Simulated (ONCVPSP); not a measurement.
**Pseudopotential generation for chromium (Cr): ONCV, LDA (Perdew-Zunger), scalar-relativistic.**

ONCVPSP 4.0.1 was run on this input:

```
# ATOM AND REFERENCE CONFIGURATION
# atsym  z   nc   nv     iexc    psfile
  Cr 24.00    3    4        3      upf
#
#   n    l    f
    1    0    2.00
    2    0    2.00
    2    1    6.00
    3    0    2.00
    3    1    6.00
    3    2    5.00
    4    0    1.00
#
# PSEUDOPOTENTIAL AND OPTIMIZATION
# lmax
    2
#
#   l,   rc,      ep,       ncon, nbas, qcut
    0    1.50    0.00    4    7    7.00
    1    1.50    0.00    3    6   10.00
    2    2.10    0.00    4    8    7.80
#
# LOCAL POTENTIAL
# lloc, lpopt,  rc(5),   dvloc0
    1    5    1.50    0.00
#
# VANDERBILT-KLEINMAN-BYLANDER PROJECTORs
# l, nproj, debl
    0    2    2.40
    1    0    1.80
    2    1    1.30
#
# MODEL CORE CHARGE
# icmod, fcfact, rcfact
    2    0.40    0.65
#
# LOG DERIVATIVE ANALYSIS
# epsh1, epsh2, depsh
   -4.00    5.00    0.02
#
# OUTPUT GRID
# rlmax, drl
    6.00    0.01
#
# TEST CONFIGURATIONS
# ncnf
    4
# nvcnf
#   n    l    f
    4
    3    0    2.00
    3    1    6.00
    3    2    5.00
    4    0    0.00
#
    4
    3    0    2.00
    3    1    6.00
    3    2    4.00
    4    0    0.00
#
    4
    3    0    2.00
    3    1    6.00
    3    2    3.00
    4    0    0.00
#
    4
    3    0    2.00
    3    1    6.00
    3    2    2.00
    4    0    0.00
#
```

Command:

```bash
oncvpsp.x < Cr.dat > Cr.out
```

Resulting log (shortened: citation, most of the input echo, consistency checks and plot data are left out):

```
ONCVPSP  (Optimized Norm-Conservinng Vanderbilt PSeudopotential)
scalar-relativistic version 4.0.1

#   n    l    f        energy (Ha)
    1    0    2.00    -2.1559853E+02
    2    0    2.00    -2.4455975E+01
    2    1    6.00    -2.0591106E+01
    3    0    2.00    -2.7032755E+00
    3    1    6.00    -1.6665266E+00
    3    2    5.00    -1.1505606E-01
    4    0    1.00    -1.5429491E-01

Reference configufation results
  iterations    37
  all-electron total energy (Ha)   -1.04847765D+03

Begin loop to  construct optimized pseudo wave functions
and semi-local pseudopoentials for all angular momenta

Calculating optimized projector #   1

 for l=   0

    Fraction of norm inside rc  0.942707
    Optimizing pswf for qcut=   6.99 a_B^-1,  ecut=  24.46 Ha
    Residual kinetic energy error=  4.27D-05 Ha

    Energy error per electron        Cutoff
         Ha          eV             Ha
         0.01000     0.27211        7.28
         0.00100     0.02721       17.69
         0.00010     0.00272       22.65
         0.00001     0.00027       50.52

Calculating optimized projector #   2

 for l=   0

    Fraction of norm inside rc  0.037876
    Optimizing pswf for qcut=   6.99 a_B^-1,  ecut=  24.46 Ha
    Residual kinetic energy error=  3.10D-05 Ha

    Energy error per electron        Cutoff
         Ha          eV             Ha
         0.01000     0.27211        5.18
         0.00100     0.02721       13.96
         0.00010     0.00272       21.58
         0.00001     0.00027       37.22

Calculating optimized projector #   1

 for l=   1

    Fraction of norm inside rc  0.901299
    Optimizing pswf for qcut=  10.00 a_B^-1,  ecut=  50.05 Ha
    Residual kinetic energy error=  4.72D-09 Ha

    Energy error per electron        Cutoff
         Ha          eV             Ha
         0.01000     0.27211       20.72
         0.00100     0.02721       27.07
         0.00010     0.00272       32.69
         0.00001     0.00027       37.46

Calculating optimized projector #   1

 for l=   2

    Fraction of norm inside rc  0.795425
    Optimizing pswf for qcut=   7.79 a_B^-1,  ecut=  30.38 Ha
    Residual kinetic energy error=  3.09D-06 Ha

    Energy error per electron        Cutoff
         Ha          eV             Ha
         0.01000     0.27211       18.92
         0.00100     0.02721       22.74
         0.00010     0.00272       25.77
         0.00001     0.00027       28.86

Construct Vanderbilt / Kleinmman-Bylander projectors

B matrix Hermiticity error, ll=   0
   1   2    1.8483E-04

  Orthonormal projector coefficients  6.8234E+00  1.4471E+00

Model core correction analysis
  based on d2Exc/dn_idn_j

d2excae - all-electron derivatives

   -3.945135D-02   -3.655371D-02   -2.350637D-02   -2.092287D-03
   -3.655381D-02   -3.476198D-02   -2.328483D-02   -2.652778D-03
   -2.350668D-02   -2.328508D-02   -2.079432D-02   -1.006281D-02
   -2.092245D-03   -2.652606D-03   -1.005748D-02   -3.070912D-02

d2excps - pseudofunction derivatives with no core correction

   -4.896014D-02   -4.138661D-02   -2.188369D-02   -2.777670D-03
   -4.138745D-02   -3.895709D-02   -2.356513D-02   -2.927984D-03
   -2.188397D-02   -2.356532D-02   -2.296612D-02   -9.909953D-03
   -2.777869D-03   -2.927867D-03   -9.904656D-03   -3.074422D-02

rms 2nd derivative error    3.221185E-03

amplitude prefactor, scale prefactor
   11.2766    1.1734

d2excps - pseudofunction derivatives with core correction

   -3.800398D-02   -3.602680D-02   -2.117125D-02   -2.099426D-03
   -3.602681D-02   -3.568544D-02   -2.304758D-02   -2.607342D-03
   -2.117138D-02   -2.304772D-02   -2.286335D-02   -9.869473D-03
   -2.099410D-03   -2.607200D-03   -9.864176D-03   -3.070198D-02

rms 2nd derivative error    1.086336E-03

Pseudoatom total energy  -84.941854

Diagnostic tests using Vanderbilt-Kleinman-Bylander pseudopotentials
  1 or more projectors used as specified by nproj input data

   l    rcore       rmatch      e in        delta e   norm test  slope test

   0   1.5030821   1.5487190  -2.7032755   0.0000030   1.0001498   1.0001407
   0   1.5030821   1.5487190  -0.1542949   0.0000029   1.0000343   1.0000268

   1   1.5030821   1.5487190  -1.6665266  -0.0000029   0.9999956   1.0000021

   2   2.1012108   2.1650081  -0.1150561  -0.0000005   0.9999997   1.0000025

 Testing for bound ghosts
   n   l    E NL Schr. Eq   E Basis Diag.   E Cutoff

   1   0       -2.703273       -2.703272     84.10
   2   0       -0.154292       -0.038926     84.10

   3   2       -0.115057       -0.113475     58.50

 Testing for highly-localized positive-energy ghosts
       l    <radius>/rc     E Basis Diag.   E Cutoff

Test configuration 0

   n   l     f        eae           eps        diff
   1   0  2.0000 -215.59853246
   2   0  2.0000  -24.45597452
   2   1  6.0000  -20.59110552
   3   0  2.0000   -2.70327550   -2.70327254    2.96D-06
   3   1  6.0000   -1.66652664   -1.66652955   -2.91D-06
   3   2  5.0000   -0.11505606   -0.11505659   -5.30D-07
   4   0  1.0000   -0.15429491   -0.15429196    2.95D-06

    Total energies and differences
      AE_ref= -1.04847765D+03  AE_tst= -1.04847765D+03  dif=  0.00D+00
      PS_ref= -8.49418543D+01  PS_tst= -8.49418543D+01  dif= -5.68D-14
      PSP excitation error=  5.68D-14

Test configuration 1

   n   l     f        eae           eps        diff
   1   0  2.0000 -215.86007584
   2   0  2.0000  -24.70777639
   2   1  6.0000  -20.84379166
   3   0  2.0000   -2.96327473   -2.96456744   -1.29D-03
   3   1  6.0000   -1.92781314   -1.92821236   -3.99D-04
   3   2  5.0000   -0.37346507   -0.37422310   -7.58D-04

    Total energies and differences
      AE_ref= -1.04847765D+03  AE_tst= -1.04821523D+03  dif=  2.62D-01
      PS_ref= -8.49418543D+01  PS_tst= -8.46797303D+01  dif=  2.62D-01
      PSP excitation error=  2.95D-04

Test configuration 2

   n   l     f        eae           eps        diff
   1   0  2.0000 -216.38539319
   2   0  2.0000  -25.24832620
   2   1  6.0000  -21.38272463
   3   0  2.0000   -3.48327887   -3.48564584   -2.37D-03
   3   1  6.0000   -2.44157331   -2.44373887   -2.17D-03
   3   2  4.0000   -0.85044181   -0.84916287    1.28D-03

    Total energies and differences
      AE_ref= -1.04847765D+03  AE_tst= -1.04761464D+03  dif=  8.63D-01
      PS_ref= -8.49418543D+01  PS_tst= -8.40785673D+01  dif=  8.63D-01
      PSP excitation error= -2.72D-04

Test configuration 3

psatom: WARNING lschvkbb convergence error n,l,iter=   3   2   3
ea(ii),et,emin,emax -1.150566E-01 -1.265622E-01 -1.265622E-01 -1.265622E-01
run_config: WARNING for fully non-local PS atom, stg. 1
 WARNING no output for configuration 4

Test configuration 4

psatom: WARNING lschvkbb convergence error n,l,iter=   3   2   3
ea(ii),et,emin,emax -1.150566E-01 -1.265622E-01 -1.265622E-01 -1.265622E-01
run_config: WARNING for fully non-local PS atom, stg. 1
 WARNING no output for configuration 5
```

The run took about 1.6 s on one core of a shared server CPU.
